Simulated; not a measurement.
Species: Bh I. Configuration: [Rn] 5f14 6d3 7s2 7p2 (not the ground configuration).

Calculated with a radial shooting solver on a logarithmic mesh with Libxc functionals: Dirac Kohn-Sham, PBEsol, spin-unpolarised, spherical densities, finite nucleus; open shells are shared between the two j in proportion to 2j + 1; Fermi nuclear charge, rms radius 5.97 fm (estimated from 0.836 A^(1/3) + 0.57 fm).

Energy parts (hartree):
total: -41782.8129
kinetic: 56840.1034
electron-nucleus: -113109.2643
Hartree: 15117.1169
exchange-correlation: -630.7688

Orbitals (lengths in bohr, moments of r in powers of bohr; r(90%) holds 90 % of the orbital's charge):
orbital      occ.  eigenvalue (hartree)      <r^2>   <1/r>      <r>  r(90%)
1s1/2           2             -6218.062  0.0001653   166.1  0.01070  0.0202
2s1/2           2             -1235.885   0.002368   43.77  0.04395  0.0706
2p1/2           2             -1201.442   0.001555   44.10  0.03455  0.0600
2p3/2           4             -893.2610   0.002705   27.21  0.04706  0.0767
3s1/2           2             -326.7290    0.01552   15.53   0.1157   0.172
3p1/2           2             -310.1488    0.01364   15.52   0.1074   0.164
3p3/2           4             -236.4290    0.01962   11.02   0.1297   0.195
3d3/2           4             -210.3866    0.01443   10.92   0.1108   0.173
3d5/2           6             -197.0746    0.01597   10.19   0.1171   0.181
4s1/2           2             -90.78393    0.07009   6.636   0.2488   0.357
4p1/2           2             -82.81506    0.06838   6.548   0.2446   0.355
4p3/2           4             -62.20534    0.09300   5.013   0.2860   0.412
4d3/2           4             -49.72573    0.08909   4.845   0.2781   0.411
4d5/2           6             -46.24027    0.09628   4.584   0.2894   0.426
4f5/2           6             -29.81109    0.08409   4.362   0.2696   0.412
4f7/2           8             -28.80625    0.08729   4.264   0.2749   0.419
5s1/2           2             -22.43016     0.2768   3.049   0.4972   0.700
5p1/2           2             -18.97240     0.2900   2.943   0.5078   0.721
5p3/2           4             -13.29586     0.3936   2.346   0.5920   0.840
5d3/2           4              -8.24863     0.4569   2.135   0.6345   0.918
5d5/2           6              -7.42669     0.4963   2.026   0.6614   0.957
6s1/2           2              -3.80734      1.238   1.309    1.054    1.49
6p1/2           2              -2.66152      1.462   1.192    1.142    1.63
5f5/2           6              -1.64502     0.7927   1.597   0.8200    1.26
6p3/2           4              -1.62904      2.163  0.9381    1.388    1.99
5f7/2           8              -1.49450     0.8367   1.553   0.8418    1.29
7s1/2           2              -0.39776      8.125  0.4750    2.687    3.90
6d3/2         1.2              -0.38915      4.323  0.6678    1.930    2.93
6d5/2         1.8              -0.31631      5.006  0.6199    2.072    3.16
7p1/2    0.666667              -0.18109      12.85  0.3776    3.354    4.99
7p3/2     1.33333              -0.09441      21.81  0.2873    4.355    6.54

The highest occupied level is 7p3/2 at -2.569 eV. Summed over all electrons, <r^2> = 104.2 bohr^2, which gives a Langevin (diamagnetic) susceptibility term of -82.5 x 10^-6 cm^3/mol. The electron density at the nucleus is 2.241e+07 e/bohr^3.

Timing: the run behind this took 0.24 s on one thread (processor not recorded).
